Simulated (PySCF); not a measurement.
Core-level binding energies of `CCn1cpc(F)c1`

Species: C5H7FNP.
Bonds: C1–C2, C2–N3, N3–C4 (aromatic), C4–P5 (aromatic), P5–C6 (aromatic), C6–F7, C6–C8 (aromatic), N3–C8 (aromatic). Hydrogens: H9, H10, H11 on C1; H12, H13 on C2; H14 on C4; H15 on C8.

The calculation used delta-SCF UKS SCAN, pcX-2 on the ionised atom, pcseg-1 elsewhere, spin-free X2C in PySCF. Each binding energy is the total energy of the core-ionised species, with the hole localised on one atom, minus that of the ground state; both are solved self-consistently, so orbital relaxation is included.

Problem. Give the core binding energies atom by atom.

Solution. 
```
atom(s)                          environment    level  binding energy (eV)  2p1/2 (eV)  above the level's lowest (eV)  count
     P5             phosphorus bonded to 2 C  P 2p3/2               135.57      136.46                           0.00      1
     C4  aromatic CH next to a ring nitrogen     C 1s               290.71           –                           0.00      1
     C8  aromatic CH next to a ring nitrogen     C 1s               290.96           –                          +0.25      1
     C1                        methyl carbon     C 1s               291.20           –                          +0.49      1
     C6                  aromatic C–F carbon     C 1s               291.94           –                          +1.23      1
     C2         sp3 carbon bound to nitrogen     C 1s               292.38           –                          +1.67      1
     N3                pyrrole-type nitrogen     N 1s               406.43           –                           0.00      1
     F7                        aryl fluorine     F 1s               692.71           –                           0.00      1
     P5             phosphorus bonded to 2 C     P 1s              2149.10           –                           0.00      1
```

The listed C 1s values span 1.67 eV, from C4 (bonded to N (aromatic in the SMILES), H and P (aromatic in the SMILES)) to C2 (bonded to N, C and 2 H). Summing the Pauling electronegativity differences to the bonded atoms, each weighted by its formal bond order, gives -0.15 for the lowest site and -0.21 for the highest; the largest sum, +0.89, belongs to C6, 0.44 eV below the top. The smallest sum, -1.05, belongs to C1, 0.49 eV above the lowest.

Problem. Which photon energy gives electrons from F 1s of F7 a kinetic energy of 50 eV, and what is their de Broglie wavelength?

Solution. hν = 692.71 + 50 = 742.71 eV, recoil neglected; λ = 12.264 Å/√(E/eV) = 1.73 Å.

Spin–orbit coupling isn't in the SCF: each 2p doublet comes from a relaxed spin-free hole plus a matrix of the shell (mean-field spin–orbit coupling and the ground-state 2p splitting), with 2p3/2 averaged over its two sublevels. 2p1/2 minus 2p3/2 (ligand field included): P 0.89 eV. Geometry: PBE0-D3(BJ)/def2-SVP, one conformer, isolated molecule.

Conformer computed: `[CH3:1][CH2:2][n:3]1[cH:4][p:5][c:6]([F:7])[cH:8]1`: C1–C2–N3–C4 -92°.

The PySCF run behind this (15 atoms in its input) needed 3.5 min (wall time) on one thread of Arm Neoverse N1, with a peak memory of 0.72 GiB. The host was shared, so the time is rough.
